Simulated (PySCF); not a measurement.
C₄H₈O, SMILES C1CCOC1. Atoms are numbered in the order given.

```xyz
13

C     -0.7260    -0.2321     0.9865
C      0.7260     0.2321     0.9865
C      1.1529    -0.1342    -0.4299
O      0.0000     0.0000    -1.2351
C     -1.1529     0.1342    -0.4299
H     -1.3455     0.2427     1.7611
H     -0.7773    -1.3234     1.1340
H      1.3455    -0.2427     1.7611
H      0.7773     1.3234     1.1340
H      1.9508     0.5174    -0.8230
H      1.5242    -1.1772    -0.4719
H     -1.5242     1.1772    -0.4719
H     -1.9508    -0.5174    -0.8230
```
Charge 0, spin multiplicity 1.

Geometry optimised at PBE0-D3(BJ)/def2-SVP. Other conformers were not sampled.

All values below come from PySCF with PBE/def2-TZVP.

ESP charges are fitted to the potential on shells at 1.4 to 2.0 van der Waals radii. Atomic charges (e):

| atom | meta-Löwdin | IAO | Löwdin | ESP fit | Mulliken |
|---|---|---|---|---|---|
| C1 | -0.22 | -0.28 | -0.27 | -0.06 | -0.20 |
| C2 | -0.22 | -0.28 | -0.27 | -0.06 | -0.20 |
| C3 | -0.01 | -0.06 | -0.33 | 0.14 | -0.04 |
| O4 | -0.39 | -0.40 | 0.18 | -0.39 | -0.25 |
| C5 | -0.01 | -0.06 | -0.33 | 0.14 | -0.04 |
| H6 | 0.12 | 0.15 | 0.14 | 0.01 | 0.11 |
| H7 | 0.11 | 0.14 | 0.14 | 0.05 | 0.09 |
| H8 | 0.12 | 0.15 | 0.14 | 0.01 | 0.11 |
| H9 | 0.11 | 0.14 | 0.14 | 0.05 | 0.09 |
| H10 | 0.11 | 0.14 | 0.12 | 0.02 | 0.09 |
| H11 | 0.09 | 0.12 | 0.12 | 0.02 | 0.07 |
| H12 | 0.09 | 0.12 | 0.12 | 0.02 | 0.07 |
| H13 | 0.11 | 0.14 | 0.12 | 0.02 | 0.09 |

Give the Mayer and Wiberg (Löwdin basis) orders of the bonds. (The exact figures need the calculation; the answer reports its results.)


```
bond    Mayer  Wiberg
------  -----  ------
C1–C2    1.01    1.21
C2–C3    1.04    1.22
C3–O4    1.05    1.47
C1–C5    1.04    1.22
O4–C5    1.05    1.47
C1–H6    0.95    0.85
C1–H7    0.95    0.85
C2–H8    0.95    0.85
C2–H9    0.95    0.85
C3–H10   0.94    0.88
C3–H11   0.95    0.88
C5–H12   0.95    0.88
C5–H13   0.94    0.88
```
